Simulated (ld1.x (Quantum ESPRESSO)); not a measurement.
## Building the PAW potential for osmium (PBE, scalar-relativistic).

Input for ld1.x (Quantum ESPRESSO) 7.5:

```
&input
   title='Os', zed=76., rel=1, dft='PBE', iswitch=3,
   config='[Xe] 4f14 5d6 6s1 6p0',
   nld=3, rlderiv=1.85, eminld=-9.0, emaxld=5.0, deld=0.04
 /
 &inputp
   pseudotype=3, lpaw=.true., tm=.true., lloc=-1, rcloc=1.35,
   nlcc=.true., rcore=0.50,
   which_augfun='BESSEL', rmatch_augfun=0.50,
   file_pseudopw='Os.UPF', file_wfcaegen='ae.wfc', file_wfcncgen='nc.wfc', file_beta='beta', file_chi='chi', file_wfcusgen='us.wfc'
 /
6
5S  1  0   2.00   0.00  1.30  1.30  0.0
6S  2  0   1.00   0.00  1.30  1.30  0.0
5P  2  1   6.00   0.00  1.50  1.70  0.0
6P  3  1   0.00   0.00  1.50  1.70  0.0
5D  3  2   6.00   0.00  0.45  0.55  0.0
5D  3  2   0.00   1.75  0.45  0.55  0.0
 &test
   configts(1)='5s2 5p6 5d6 6s1 6p0'
 /
```

Command:

```bash
ld1.x < Os.in > Os.out
```

Output (shortened: banner, matrices, multipoles, cross overlaps and the repeated all-electron block are left out):

```
[... start of the log left out ...]
     s(4P/4P) =  1.000000  <r> =   0.4594  <r2> =    0.2400  r(max) =   0.4250
     s(3D/3D) =  1.000000  <r> =   0.1762  <r2> =    0.0364  r(max) =   0.1450
     s(5S/5S) =  1.000000  <r> =   1.0062  <r2> =    1.1368  r(max) =   0.9110
     s(5P/5P) =  1.000000  <r> =   1.1696  <r2> =    1.5493  r(max) =   1.0323
     s(4D/4D) =  1.000000  <r> =   0.4890  <r2> =    0.2767  r(max) =   0.4357
     s(4F/4F) =  1.000000  <r> =   0.5566  <r2> =    0.3823  r(max) =   0.4042
     s(5D/5D) =  1.000000  <r> =   1.7542  <r2> =    3.6577  r(max) =   1.3590
     s(6S/6S) =  1.000000  <r> =   2.7802  <r2> =    8.7366  r(max) =   2.3852
     s(6P/6P) =  1.000000  <r> =   3.7288  <r2> =   15.8062  r(max) =   3.1401

     ------------------------ End of All-electron run ------------------------

     --------------------- Generating PAW atomic setup --------------------

      Generating local potential from pseudized AE potential:
      Matching radius rcloc =   1.3500

      Local pseudo, rcloc= 1.342 Estimated cut-off energy=    13.74 Ry

      Computing core charge for nlcc:

       r > 0.51 : true rho core
       r < 0.51 : rho core = a sin(br)/r    a= 191.48  b=   4.72

      Integrated core pseudo-charge :  34.79
      Wfc-us  5P rcutus= 1.681  Estimated cut-off energy=    29.84 Ry
      Wfc-us  6P rcutus= 1.681  Estimated cut-off energy=    53.42 Ry
      Wfc-us  5D rcutus= 0.546  Estimated cut-off energy=   470.17 Ry
      Wfc-us  5D rcutus= 0.546  Estimated cut-off energy=   488.84 Ry

 %%%%%%%%%%%%%%%%%%%%%%%%%%%%%%%%%%%%%%%%%%%%%%%%%%%%%%%%%%%%%%%%%%%%%%%%%%%%%%
     Error in routine invmat (1):
     error in DGETRF
 %%%%%%%%%%%%%%%%%%%%%%%%%%%%%%%%%%%%%%%%%%%%%%%%%%%%%%%%%%%%%%%%%%%%%%%%%%%%%%

     stopping ...
```

The run stopped because a PAW channel has rcut = rcutus, so it is not pseudised and its block of the matrix B = ⟨φ|χ⟩ is zero.

The run took about 0.15 s on one core of a shared server CPU.
